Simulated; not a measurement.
Br2+, 33 electrons, occupied as [Ar] 3d10 4s1.75 4p3 5p0.25 (fractional occupations, a model configuration).

Method: Dirac Kohn-Sham, revPBE, spin-unpolarised, spherical densities, finite nucleus; open shells fill j = l - 1/2 first; Fermi nuclear charge, rms radius 4.1629 fm; computed with a radial shooting solver on a logarithmic mesh with Libxc functionals.

Energy parts (eV):
total: -70890.250
kinetic: 72695.301
electron-nucleus: -170382.652
Hartree: 29289.368
exchange-correlation: -2492.267

Orbitals (lengths in bohr, moments of r in powers of bohr):
orbital  occ.  eigenvalue (eV)       <r^4>     <r^2>      <r>
1s1/2       2        -13340.70  0.00001560  0.002460  0.04274
2s1/2       2        -1758.721    0.003098   0.04229   0.1892
2p1/2       2        -1586.156    0.002133   0.03251   0.1627
2p3/2       4        -1538.653    0.002307   0.03396   0.1666
3s1/2       2        -264.1962      0.1938    0.3493   0.5510
3p1/2       2        -204.1921      0.2232    0.3630   0.5565
3p3/2       4        -197.3544      0.2401    0.3765   0.5670
3d3/2       4         -93.3739      0.3907    0.4252   0.5860
3d5/2       6         -92.2851      0.4013    0.4310   0.5900
4s1/2    1.75         -43.3132       12.35     2.836    1.581
4p1/2       2         -30.0042       22.65     3.764    1.813
4p3/2       1         -29.3404       24.11     3.886    1.843
5p1/2    0.25          -9.7160       884.2     24.74    4.693
5p3/2       0          -9.6018       923.2     25.30    4.747

The highest occupied level is 5p1/2 at -9.716 eV. The density falls to 0.001 e/bohr^3 at r = 3.66 bohr.

Run time: the run behind this took 0.15 s on one thread of Arm Neoverse N1. The host was shared, so the time is rough.
